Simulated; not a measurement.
Reactions of C2H2FNSe, SMILES `FC1([SeH])C=N1`.

Isolated molecules relaxed with PBE0-D4/def2-TZVP; ΔE leaves out vibrations. CBS: MP2 limit from def2 TZ/QZ plus the TZ coupled-cluster correction, frozen cores. This one scheme is used for every species, atoms too. Functionals use def2-TZVPP. Open shells (•) are unrestricted, without spin–orbit coupling. Spin–orbit coupling would lower the free atoms: a little for C, F; clearly for Se. Elements past krypton have def2 core potentials. For Se, Zr outer-core shells are correlated without core-valence functions, so the limit isn't a true one: a few kJ/mol of doubt a bond, and 10 to 20 or more in all where bonds break to atoms. Scalar relativity is left out up to krypton. One conformer a species, not always the lowest. Close contacts that the SMILES don't draw, and that count in the energies: Se···B 2.35 Å in `CBC[SeH]`.

```json
{"reaction": "`FC1([SeH])C=N1` + `CBC` → `CBC[SeH]` + `FC1C=N1`", "ωB97X-V (kJ/mol)": "-21", "HF/CBS(def2) (kJ/mol)": "-12", "r2SCAN-D4 (kJ/mol)": "-25"}
{"reaction": "`FC1([SeH])C=N1` + `OPO` → `OP(O)[SeH]` + `FC1C=N1`", "ωB97X-V (kJ/mol)": "-74", "HF/CBS(def2) (kJ/mol)": "-78", "r2SCAN-D4 (kJ/mol)": "-89"}
{"reaction": "`FC1([SeH])C=N1` + H₂S → `FC1(S)C=N1` + H₂Se", "ωB97X-V (kJ/mol)": "-4", "HF/CBS(def2) (kJ/mol)": "-4", "r2SCAN-D4 (kJ/mol)": "-3"}
{"reaction": "`FC1([SeH])C=N1` + PH₃ → `P[SeH]` + `FC1C=N1`", "ωB97X-V (kJ/mol)": "-64", "HF/CBS(def2) (kJ/mol)": "-79", "r2SCAN-D4 (kJ/mol)": "-66"}
{"reaction": "`FC1([SeH])C=N1` + `[SiH3]B1CN1` → `[SiH3]B1NC1[SeH]` + `FC1C=N1`", "ωB97X-V (kJ/mol)": "-17", "HF/CBS(def2) (kJ/mol)": "-23", "r2SCAN-D4 (kJ/mol)": "-18"}
{"reaction": "`FC1([SeH])C=N1` + NH₃ → `NC1(F)C=N1` + H₂Se", "ωB97X-V (kJ/mol)": "-15", "HF/CBS(def2) (kJ/mol)": "-28", "r2SCAN-D4 (kJ/mol)": "-12"}
{"reaction": "`FC1([SeH])C=N1` + H₂ → H₂Se + `FC1C=N1`", "ωB97X-V (kJ/mol)": "-72", "HF/CBS(def2) (kJ/mol)": "-103", "r2SCAN-D4 (kJ/mol)": "-66"}
{"reaction": "`FC1([SeH])C=N1` + trifluoromethane → `FC(F)(F)[SeH]` + `FC1C=N1`", "ωB97X-V (kJ/mol)": "12", "HF/CBS(def2) (kJ/mol)": "17", "r2SCAN-D4 (kJ/mol)": "10"}
{"reaction": "`FC1([SeH])C=N1` + `[NH2][Zr]([OH])([F])[F]` → `[OH][Zr]([F])([F])[SeH]` + `NC1(F)C=N1`", "ωB97X-V (kJ/mol)": "-51", "HF/CBS(def2) (kJ/mol)": "-67", "r2SCAN-D4 (kJ/mol)": "-55"}
{"reaction": "`FC1([SeH])C=N1` → 2 C• + F• + 2 H• + N• + Se•", "ωB97X-V (kJ/mol)": "2616", "HF/CBS(def2) (kJ/mol)": "1586", "r2SCAN-D4 (kJ/mol)": "2610"}
```

Task: Give the CCSD(T)/CBS values in the same order. (Best estimate.)

Result: The calculation gave: -30, -80, -1, -67, -21, -9, -71, 15, -51, 2589 kJ/mol.

Largest T1 diagnostic: 0.017, for `[NH2][Zr]([OH])([F])[F]`.

Wall-clock times of runs on species here (2 to 11 atoms): PBE0-D4/def2-TZVPP single point (20 runs), 0.05 to 7 s each on 2 to 4 threads; r2SCAN-D4/def2-TZVPP single point (20 runs), 0.2 to 9.5 s each on 2 to 4 threads; wB97X-V/def2-TZVPP single point (20 runs), 0.15 to 16 s each on 2 to 4 threads; PBE0-D4/def2-TZVP relaxation (20 runs), 0.15 to 93 s each on 2 to 4 threads, plus one NVIDIA H100 GPU for one of the runs; CCSD(T)/def2-TZVPP single point (20 runs), 0.1 s to 2.7 min each on 2 to 4 threads, plus one NVIDIA H100 GPU for one of the runs; PBE0-D4/def2-TZVP vibrational analysis (19 runs), 0.15 s to 2.4 min each on 2 to 4 threads. They ran on various AMD EPYC, Arm Neoverse and Intel Xeon processors (where recorded). Some hosts and some GPUs were shared, so the times are rough. The program was a development build.
